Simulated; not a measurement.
Q: Name a neutral molecule of C, N, S, Si and H with size of the dipole moment (PBE/def2-TZVPP) between 1.85 and 2.15 D and HOMO energy (ωB97M-V/def2-TZVPP) between -9.05 and -8.75 eV (PBE0-D4/def2-TZVP geometry).

A: `CN(C)[SiH2]S` (1.95 D, -8.82 eV); `C1N[SiH2]S1` (2.13 D, -8.99 eV); `N[SiH]1C=C1S` (2.12 D, -8.79 eV); `C[SiH]1NCS1` (2.03 D, -8.84 eV); `CS[SiH](N)[SiH3]` (2.14 D, -8.86 eV). Other molecules can fit too; these were computed, each in one conformer that needn't be the lowest.

Wall-clock time of a run on species here: PBE0-D4/def2-TZVP vibrational analysis, 2.2 min. It ran on 2 threads of Arm Neoverse V2. Shared host; development build.
